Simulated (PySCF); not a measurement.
A PySCF script (with the pyscf-properties extension) for the NMR shieldings of SMILES C(C)C[Si](P)(P)Cl, C3H11ClP2Si, on a GFN2-xTB geometry:

```python
import basis_set_exchange as bse
import numpy as np
from pyscf import gto, dft
from pyscf.prop import nmr

atoms = """
C     1.865971    0.332465    0.759728
C     1.561210   -0.762359   -0.251961
C     0.591549   -0.294356   -1.331903
Si   -1.168990    0.053591   -0.662144
P    -1.719744   -1.725364    0.644989
P    -1.276374    2.159989    0.203605
Cl   -2.436649    0.020035   -2.277401
H     0.963101    0.629228    1.292430
H     2.266368    1.211232    0.258916
H     2.596474   -0.010510    1.488887
H     1.131796   -1.628108    0.263496
H     2.493822   -1.087824   -0.719782
H     0.517754   -1.063737   -2.102444
H     0.988948    0.600241   -1.813923
H    -1.294993   -1.132559    1.824180
H    -3.031130   -1.322128    0.845365
H    -1.409824    1.747978    1.522198
H    -2.648047    2.278504    0.044107
"""
names = dict.fromkeys(["C", "Si", "P", "Cl", "H"], "pcSseg-1")
basis = {el: gto.basis.parse(bse.get_basis(n, elements=[el], fmt="nwchem")) for el, n in names.items()}
mol = gto.M(atom=atoms, basis=basis, charge=0, verbose=0)
mf = dft.RKS(mol, xc="PBE0")
mf.grids.level = 2
mf.grids.alignment = dft.numint.BLKSIZE   # the property module wants whole blocks of grid points
mf.conv_tol = 1e-9
mf.kernel()

calc = nmr.RKS(mf)   # GIAO
C = mf.mo_coeff
Co = C[:, mf.mo_occ > 0]
resp = mf.gen_response(singlet=True, hermi=2)
def vind(x):   # induced exchange potential for any number of trial vectors
    d = np.einsum("pi,xij,qj->xpq", C, 2 * x.reshape(-1, C.shape[1], Co.shape[1]), Co, optimize=True)
    return np.einsum("xpq,pi,qj->xij", resp(d - d.transpose(0, 2, 1)), C, Co, optimize=True).ravel()
mo1, _ = nmr.rhf.solve_mo1(calc, with_cphf=vind)
sigma = calc.kernel(mo1)
for i, s in enumerate(sigma):   # ppm
    print("%2d %-2s %9.2f" % (i, mol.atom_pure_symbol(i), np.trace(s) / 3))
```

**Question.** What are the results?

**Answer.** 
```
 0 C     167.25
 1 C     164.91
 2 C     154.83
 3 Si    298.48
 4 P     560.64
 5 P     542.68
 6 Cl    918.42
 7 H      31.37
 8 H      30.77
 9 H      30.50
10 H      30.30
11 H      29.90
12 H      30.29
13 H      30.43
14 H      30.37
15 H      30.00
16 H      30.13
17 H      29.67
```

These numbers come from an equivalent density-fitted implementation of the same equations, which agrees with the script to about 0.01 ppm for H and up to a few tenths of a ppm for heavy atoms, so last digits may differ.

**Question.** Turn these shieldings into chemical shifts. δ = σ(ref) − σ, references computed at the same level: 13C (186.93 ppm), 29Si (349.16 ppm), 1H (31.72 ppm) against TMS; 31P (318.38 ppm) against H3PO4; 35Cl (949.78 ppm) vs HCl.

**Answer.** Averaging equivalent atoms: C 2: 32.1; C 1: 22.0; C 0: 19.7; Si 3: 50.7; P 4/5: -233.3; Cl 6: 31; H 14/15/16/17: 1.68; H 10/11: 1.62; H 12/13: 1.36; H 7/8/9: 0.84 ppm. Experimental scales use liquid or dissolved standards, which lie at an offset from isolated H3PO4.

Size and cost of the density-fitted run: 202 basis functions, 36 s wall time on 1 thread of an Arm Neoverse V2, shared host; peak memory 1 GiB.
